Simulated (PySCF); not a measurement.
# Computed vibrations of [Ho(CO)]3+

[Ho(CO)]3+ (singlet in the valence; each metal's 4f electrons, 10 of them, lie in its core potential, out of spins and levels). PySCF 2.14.0, RKS PBE0, Ho lcecp-1-SVP with ECP56, C def2-SVP, O def2-SVP; non-relativistic Hamiltonian with scalar-relativistic core potentials where named; density fitting; no spin-orbit coupling. Central differences of gradients.

```xyz
3

Ho    0.0000    0.0000   -0.4606
C     0.0000    0.0000    2.0791
O     0.0000    0.0000    3.1899
```

Run from Python with OMP_NUM_THREADS=2. Where DIIS fails, smearing, a level shift and second-order steps follow.
It took 8.1 s on 2 threads of Arm Neoverse V1 (shared host).

Problem. What are the harmonic wavenumbers and infrared intensities?

Solution. Modes are labelled in C∞v; negative numbers are unstable modes, those under 60 cm⁻¹ near the noise; a finer grid moves soft modes by up to 10 cm⁻¹.
```tsv
cm⁻¹	km/mol	symmetry
267	0.1	π
267	0.1	π
269	10.3	σ+
2416	2.5	σ+
```

Problem. Is this a minimum?

Solution. Yes. Ideal gas at 298.15 K and 1 bar: S = 283.2 J/(mol K), Cp = 50.9 J/(mol K), H − H(0 K) = 12.3 kJ/mol (rigid rotor, harmonic modes, spin degeneracy alone, that of the 4f electrons in the core included).

An lcecp potential fixes the number of 4f electrons, so in runs with it no electron can move into or out of that shell.
